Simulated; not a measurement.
Two structures of CH11NOSi, closed shell, reached by relaxing down either side of one saddle point (PBE0-D4/def2-TZVP). Energies are electronic, without zero-point energy. Computed with an electronic-structure code (basis: def2-TZVPP and def2-QZVPP); correlated methods freeze the cores. Extrapolation: Hartree–Fock as exp(−7.88 √X), correlation as X^−2.97. First:

```csv
atom,x (Å),y (Å),z (Å)
Si1,-0.9470,-1.3789,0.4684
H2,-0.0218,-1.3753,1.6330
H3,-0.1382,-1.2235,-0.7739
H4,-1.5630,-2.7367,0.4021
C5,-2.2632,-0.0651,0.6003
H6,3.2519,0.3959,-1.3222
N7,2.2717,0.6281,-1.4227
H8,1.2841,1.2659,0.0587
O9,0.6530,1.5301,0.7593
H10,-2.9362,-0.1018,-0.2593
H11,-2.8606,-0.2054,1.5042
H12,-1.7823,0.9136,0.6392
H13,1.7785,-0.2226,-1.6684
H14,2.1885,1.2654,-2.2053
H15,1.0846,1.3105,1.5867
```

Second:

```xyz
15
angstrom
Si -0.4148 -1.0249 -0.8933
H -0.0639 -0.4453 3.2102
H -1.0142 -1.8156 -2.0106
H 0.0149 -1.9860 0.1556
C -1.6522 0.2108 -0.2662
H 1.3594 0.9620 0.1923
N 1.0373 -0.1725 -1.3688
H 0.2226 0.0484 2.7254
O 1.3016 1.5424 0.9742
H -2.5503 -0.2972 0.0937
H -1.2252 0.7953 0.5515
H -1.9552 0.8981 -1.0607
H 1.8391 -0.7495 -1.5837
H 0.9321 0.5166 -2.1019
H 2.1689 1.5175 1.3823
```

(1) Which bonds change from the first to the second?

(2) Give the saddle point's structure and its height above each. (An estimate is asked for; the value comes from the calculation.)

No T1 diagnostic of these runs exceeds 0.012.

Answers

(1) CH₆Si ([CH3][SiH3]) + H₂O + NH₃ → CH₇NSi ([CH3][SiH2][NH2]) + H₂O + H₂; bonds formed: Si1–N7, H2–H8, H6–O9; bonds broken: Si1–H2, H6–N7, H8–O9.

(2) The calculation gives: 43.36 kcal/mol above the first and 47.12 kcal/mol above the second (CCSD(T) at an estimated basis limit (MP2 extrapolated from triple and quadruple zeta, plus CCSD(T) − MP2 in triple zeta)).
```xyz
15
angstrom
Si -0.4171 -0.9791 -0.3577
H 0.2481 -0.4046 1.3582
H -0.7351 -1.4239 -1.7756
H -0.2357 -2.2946 0.3067
C -1.8440 0.1557 0.0469
H 1.3401 0.7632 -0.1617
N 1.1769 -0.1499 -0.8745
H 0.6308 0.5139 1.3054
O 1.1629 1.5690 0.8944
H -2.6585 0.0463 -0.6719
H -2.2099 -0.0437 1.0556
H -1.4965 1.1925 0.0344
H 1.9559 -0.7891 -0.7442
H 1.1507 0.0991 -1.8582
H 1.9314 1.7455 1.4422
```

Labels in which every atom is bracketed show which atoms are joined, not bond orders.

For scale, one of the runs: CCSD(T)/def2-TZVPP, 289 basis functions, launched by `dft run in.yaml --threads 8 --pin off --events-out ev --progress --plain --max-ram 19148MiB`. Time: 2.4 min of wall clock on 8 CPU threads of an Arm Neoverse V1; the host was shared. Peak host memory: 9.1 GiB.
